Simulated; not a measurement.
Species: SiHCl₂F, charge 0, singlet. SiHCl2F (SMILES F[SiH](Cl)Cl).
B3LYP-D3(BJ)/def2-TZVP minimum from the program:
```xyz
5

Si     0.0077     0.4534     0.3321
F     -0.1024     1.6736    -0.6764
Cl    -1.6436    -0.7137     0.1070
Cl     1.6865    -0.6027    -0.1223
H      0.0846     0.9679     1.6982
```

Atomisation energy term by term, kcal/mol (programs: the program). UHF or UKS for unpaired electrons; spin-orbit terms are left out. Correlated methods leave the cores frozen. Rows without X2C or -DK are non-relativistic. CBS(X,Y): correlation extrapolated as X^-3, Hartree-Fock from the larger set (Q,5: extrapolated as (X+1)exp(-9√X)). A bracket is a step between two methods taken in the basis named. '+ core + X2C': CCSD(T) terms for core correlation (cc-pwCVTZ, 1s frozen past Ne) and scalar relativity (cc-pVTZ-DK). Where a partner has so few electrons that a lower coupled-cluster level is exact, that level stands in.

```csv
term,basis,kcal/mol
Hartree-Fock,"CBS(cc-pV(Q+d)Z,cc-pV(5+d)Z)",315.69
CCSD correlation,"CBS(cc-pV(Q+d)Z,cc-pV(5+d)Z)",96.47
(T),"CBS(cc-pV(Q+d)Z,cc-pV(5+d)Z)",8.68
CCSDT(Q) - CCSD(T),cc-pV(D+d)Z,0.39
core correlation,cc-pwCVTZ,0.15
scalar relativity,"X2C, cc-pVTZ-DK",-1.42
minus zero-point energy,"B3LYP-D3(BJ)/def2-TZVP, harmonic",-9.63
sum: D0,,410.3
```
